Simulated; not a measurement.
[(Me)3Zr]2NH (C6H19NZr2). Total charge 0; singlet. Geometry PBE-D4/def2-SVP.

```xyz
28

Zr   -0.406   -1.758    0.262
C    -1.211   -1.274   -1.757
C    -2.091   -1.645    1.725
C     0.460   -3.810    0.360
N     0.965   -0.314    0.718
Zr    0.845    1.610    0.035
C     2.048    2.997    1.302
C    -1.308    2.184    0.042
C     1.594    1.710   -2.066
H    -2.307   -1.085   -1.675
H    -0.757   -0.379   -2.239
H    -1.068   -2.131   -2.455
H    -3.002   -2.110    1.278
H    -1.848   -2.221    2.648
H    -2.361   -0.613    2.039
H     0.536   -4.259   -0.657
H     1.471   -3.855    0.822
H    -0.210   -4.466    0.965
H     1.771   -0.568    1.315
H     2.480    3.810    0.673
H     1.415    3.478    2.084
H     2.897    2.497    1.821
H    -1.598    2.568   -0.963
H    -1.478    3.004    0.778
H    -2.011    1.360    0.296
H     2.412    2.465   -2.135
H     1.985    0.754   -2.473
H     0.776    2.052   -2.742
```

In the def2 sets Zr takes a core potential; there is no spin–orbit coupling.

Task: Estimate the orbital energies around the gap (eV) with PBE-D4/def2-SVP, PBE-D4/def2-TZVP, revPBE-D4/def2-TZVP, PBE0-D4/def2-TZVP, ωB97M-V/def2-TZVP.

Result: 
| orbital | PBE-D4/def2-SVP | PBE-D4/def2-TZVP | revPBE-D4/def2-TZVP | PBE0-D4/def2-TZVP | ωB97M-V/def2-TZVP |
| --- | --- | --- | --- | --- | --- |
| HOMO−5 | -6.44 | -6.57 | -6.49 | -7.86 | -10.22 |
| HOMO−4 | -6.29 | -6.42 | -6.35 | -7.70 | -10.02 |
| HOMO−3 | -5.96 | -6.10 | -6.05 | -7.40 | -9.74 |
| HOMO−2 | -5.95 | -6.08 | -6.03 | -7.38 | -9.72 |
| HOMO−1 | -5.92 | -6.05 | -6.00 | -7.35 | -9.69 |
| HOMO | -5.75 | -5.90 | -5.84 | -7.18 | -9.53 |
| LUMO | -1.92 | -2.07 | -1.97 | -1.16 | 0.60 |
| LUMO+1 | -1.71 | -1.87 | -1.77 | -0.92 | 0.71 |
| LUMO+2 | -1.69 | -1.85 | -1.74 | -0.87 | 0.96 |
| LUMO+3 | -1.18 | -1.36 | -1.25 | -0.45 | 1.07 |
| LUMO+4 | -0.89 | -1.09 | -0.96 | -0.32 | 1.08 |
| LUMO+5 | -0.67 | -0.89 | -0.80 | -0.20 | 1.11 |

Wall times with 28 atoms in the input: PBE-D4/def2-SVP single point, 6 s; revPBE-D4/def2-TZVP single point, 10 s; PBE-D4/def2-TZVP single point, 11 s; PBE0-D4/def2-TZVP single point, 19 s; wB97M-V/def2-TZVP single point, 49 s. They ran on 4 threads of Arm Neoverse V2. Launch command: `dft run in.yaml --threads 4 --pin off --events-out ev --progress --plain --max-ram 6963MiB`. This isn't a like-for-like benchmark. The hosts were shared, and the program was a development build.
